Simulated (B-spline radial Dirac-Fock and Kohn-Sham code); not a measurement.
**Cm³⁺: non-radiative channels of the 2p1/2 vacancy**

System: Cm³⁺, configuration 1s2 2s2 2p6 3s2 3p6 3d10 4s2 4p6 4d10 4f14 5s2 5p6 5d10 5f7 6s2 6p6, inside a Watson sphere of charge -3 and radius 2.7 Å (a model of the Madelung potential; inside it an electron's potential energy is raised by 16.0 eV).

The computed values come from an atomic code on a B-spline grid: independent-particle rates on relativistic LDA orbitals of the hole state (multipoles up to L = 3, Coulomb Auger matrix elements, transition energies from Dirac-Fock). Kinetic energies are configuration averages from the vacuum level; the two-hole energies are estimated from single-hole states.

| transition | kinetic energy (eV) | width (meV) | share (%) |
| --- | --- | --- | --- |
| L2-L3M4 | 289.8 | 1360 | 24.0 |
| L2-L3M5 | 517.6 | 301 | 5.3 |
| L2-L3N2 | 3093.4 | 259 | 4.6 |
| L2-L3N4 | 3684.3 | 273 | 4.8 |
| L2-M1M2 | 11253.6 | 151 | 2.7 |
| L2-M2M2 | 11628.5 | 148 | 2.6 |
| L2-M2M3 | 12746.5 | 354 | 6.3 |
| L2-M2M4 | 13366.4 | 156 | 2.8 |
| L2-M2M5 | 13571.2 | 222 | 3.9 |
| L2-M3M4 | 14463.9 | 181 | 3.2 |
| L2-M4M4 | 15072.0 | 127 | 2.2 |
| L2-M4M5 | 15287.3 | 510 | 9.0 |
| L2-M2N2 | 16127.4 | 65.2 | 1.2 |
| L2-M2N3 | 16425.2 | 91.6 | 1.6 |
| L2-M4N5 | 18487.3 | 118 | 2.1 |
| L2-M5N4 | 18647.6 | 86.5 | 1.5 |

Coster-Kronig rates are the weakest part of this model and often come out 1.5 to 2.5 times too large. The listed channels hold 78 % of the non-radiative rate. Summed by principal shells, of 5.67 eV in all: LMM 34.1 %, LLM 29.3 %, LMN 15.2 %, LLN 12.4 %, LMO 3.3 %, LLO 2.6 %.
